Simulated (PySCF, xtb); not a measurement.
B2(mu-H)2(Me)4 (C4H14B2), SMILES CBC.CBC (of the two monomers; the molecule is their bridged dimer), neutral, multiplicity 1. Atoms are numbered in the order given.

```xyz
20

B      0.0000     0.0000     0.9174
B      0.0000     0.0000    -0.9174
H     -0.9770     0.0000     0.0000
C      0.0000     1.3713     1.7214
H      0.8818     1.4186     2.3838
H      0.0000     2.2771     1.0985
H     -0.8818     1.4186     2.3838
C      0.0000    -1.3713     1.7214
H      0.8818    -1.4186     2.3838
H     -0.8818    -1.4186     2.3838
H      0.0000    -2.2771     1.0985
H      0.9770     0.0000     0.0000
C      0.0000     1.3713    -1.7214
H      0.8818     1.4186    -2.3838
H     -0.8818     1.4186    -2.3838
H      0.0000     2.2771    -1.0985
C      0.0000    -1.3713    -1.7214
H      0.8818    -1.4186    -2.3838
H      0.0000    -2.2771    -1.0985
H     -0.8818    -1.4186    -2.3838
```

Coordinates come from a B3LYP-D3(BJ)/def2-SVP optimisation. The isomer is the one that the SMILES or the coordinates give; other isomers of the formula were not compared.

Level of theory: C-PCM-M06-2X/def2-SVP (PySCF 2.14.0).

The values are the electrostatic part of the solvation free energy, E(continuum) − E(gas) at the gas-phase geometry, in a cavity of scaled van der Waals radii (PySCF's table); cavitation and dispersion terms are not included. In vacuum the orbital gap is 10.87 eV. The dipole moment in vacuum is 0.00 D.

Computed values in water (ε = 78.36), diethylether (ε = 4.24), chloroform (ε = 4.71):
| solvent | ε | ΔG(elec) (kcal/mol) | dipole (D) | gap (eV) |
|---|---|---|---|---|
| water | 78.36 | -0.9 | 0.00 | 10.90 |
| diethylether | 4.24 | -0.7 | 0.00 | 10.90 |
| chloroform | 4.71 | -0.7 | 0.00 | 10.90 |

For comparison, GFN2-xTB/ALPB(water) (xtb, at the GFN2-xTB geometry, all terms of that model) gives -0.7 kcal/mol.
